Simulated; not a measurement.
Pa2+, 89 electrons, occupied as [Xe] 4f14 5d10 5f2 6s1 6p6 6d1 7s1 (not the ground configuration). Method: Dirac Kohn-Sham, exchange-only PBE, spin-unpolarised, spherical densities, finite nucleus; open shells fill j = l - 1/2 first; Fermi nuclear charge, rms radius 5.6995 fm; computed with a radial shooting solver on a logarithmic mesh with Libxc functionals.

Unscreened Slater integrals over Kohn-Sham orbitals (cm^-1). Large and small components are both included. Empty in this configuration: 5f7/2.

integral          value
F0(7s1/2,7s1/2)   56066
F0(7s1/2,6d3/2)   62505
G2(7s1/2,6d3/2)   21752
F0(7s1/2,5f5/2)   69600
G3(7s1/2,5f5/2)  5581.6
F0(7s1/2,6p3/2)   67283
G1(7s1/2,6p3/2)  8344.4
F0(7s1/2,5f7/2)   69401
G3(7s1/2,5f7/2)  5860.5
F0(6d3/2,6d3/2)   75053
F2(6d3/2,6d3/2)   40124
F0(6d3/2,5f5/2)   90277
F2(6d3/2,5f5/2)   33432
G1(6d3/2,5f5/2)   22518
G3(6d3/2,5f5/2)   16474
F0(6d3/2,6p3/2)   85775
F2(6d3/2,6p3/2)   42340
G1(6d3/2,6p3/2)   48288
G3(6d3/2,6p3/2)   30306
F0(6d3/2,5f7/2)   89869
F2(6d3/2,5f7/2)   33922
G3(6d3/2,5f7/2)   17190
G5(6d3/2,5f7/2)   12803
F0(5f5/2,5f5/2)  137950
F2(5f5/2,5f5/2)   67982
F4(5f5/2,5f5/2)   43989
F0(5f5/2,6p3/2)  115820
F2(5f5/2,6p3/2)   53275
G2(5f5/2,6p3/2)   37590
G4(5f5/2,6p3/2)   27461
F0(5f5/2,5f7/2)  136320
F2(5f5/2,5f7/2)   67108
F4(5f5/2,5f7/2)   43396
G2(5f5/2,5f7/2)   67046
G4(5f5/2,5f7/2)   43364
G6(5f5/2,5f7/2)   31661
F0(6p3/2,6p3/2)  105050
F2(6p3/2,6p3/2)   57590
F0(6p3/2,5f7/2)  114950
F2(6p3/2,5f7/2)   53445
G2(6p3/2,5f7/2)   38529
G4(6p3/2,5f7/2)   28016
F0(5f7/2,5f7/2)  134750
F2(5f7/2,5f7/2)   66300
F4(5f7/2,5f7/2)   42856
F6(5f7/2,5f7/2)   31282

Timing: the calculation behind this needed 0.18 s (wall time) on one thread (processor not recorded).
